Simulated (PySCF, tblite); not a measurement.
Species: C6H11F3N (charge +1).
Bonds: C1–N2, N2–C3, N2–C4, C4–C5, C5–C6, C6–F7, C6–F8, C6–F9, C5–C10, N2–C10. Hydrogens: H11, H12, H13 on C1; H14, H15, H16 on C3; H17, H18 on C4; H19 on C5; H20, H21 on C10.

Structure optimised with GFN2-xTB, isolated species.

Some entries are withheld. Bonds in one row agree within 0.01 Å.

| coordinate | value |
| --- | --- |
| C1–N2 | 1.468 Å |
| N2–C3 | ? |
| N2–C4, N2–C10 | 1.499 Å |
| C4–C5, C5–C10 | ? |
| C5–C6 | ? |
| C6–F7, C6–F9 | ? |
| C6–F8 | ? |
| C1–H11, C1–H12, C1–H13 | 1.089 Å |
| C3–H14, C3–H15, C3–H16 | 1.089 Å |
| C4–H17, C10–H20 | 1.089 Å |
| C4–H18, C10–H21 | 1.090 Å |
| C5–H19 | 1.090 Å |
| C1–N2–C3 | 110.1° |
| C1–N2–C4 | 113.9° |
| C3–N2–C4 | ? |
| C4–N2–C10 | 90.0° |
| N2–C4–C5 | ? |
| C4–C5–C6 | ? |
| C4–C5–C10 | 87.4° |
| C5–C6–F7 | 111.4° |
| C5–C6–F8 | 110.3° |
| F7–C6–F8 | 107.3° |
| F7–C6–F9 | 109.0° |

Task: Fill in the missing values.

Result: 
- N2–C3 = 1.467 Å, drawn single (ammonium nitrogen to N-methyl carbon); equal to the sum of covalent radii, 1.47 Å.
- C4–C5, C5–C10 = 1.535 Å, drawn single (sp3 carbon bound to nitrogen to four-membered-ring carbon); 0.01 Å above the sum of covalent radii, 1.52 Å.
- C5–C6 = 1.531 Å, drawn single (four-membered-ring carbon to CF3 carbon); 0.01 Å above the sum of covalent radii, 1.52 Å.
- C6–F7, C6–F9 = 1.327 Å, drawn single (CF3 carbon to fluorine of a CF3 group); equal to the sum of covalent radii, 1.33 Å.
- C6–F8 = 1.346 Å, drawn single (CF3 carbon to fluorine of a CF3 group); 0.02 Å above the sum of covalent radii, 1.33 Å.
- C3–N2–C4 = 113.8°, at the ammonium nitrogen; the outer atoms are 2.484 Å apart.
- N2–C4–C5 = 91.3°, at the sp3 carbon bound to nitrogen, inside a 4-membered ring; the outer atoms are 2.169 Å apart.
- C4–C5–C6 = 114.3°, at the four-membered-ring carbon; the outer atoms are 2.576 Å apart.

Radii are Cordero's, carbon taken as 0.76, 0.73 or 0.69 Å for four, three, and two or fewer neighbours.

Its GFN2-xTB frequencies are all real (lowest 43 cm⁻¹).

Shape of the structure used: `[CH3:1][N+:2]1([CH3:3])[CH2:4][CH:5]([C:6]([F:7])([F:8])[F:9])[CH2:10]1`: C4–C5–C6–F7 -70°.

These are computed values.

Timing: one of the runs behind this, the PBE0/pcSseg-1 NMR shielding run (21 atoms in its input), took 82 s of wall time on one thread (processor not recorded).
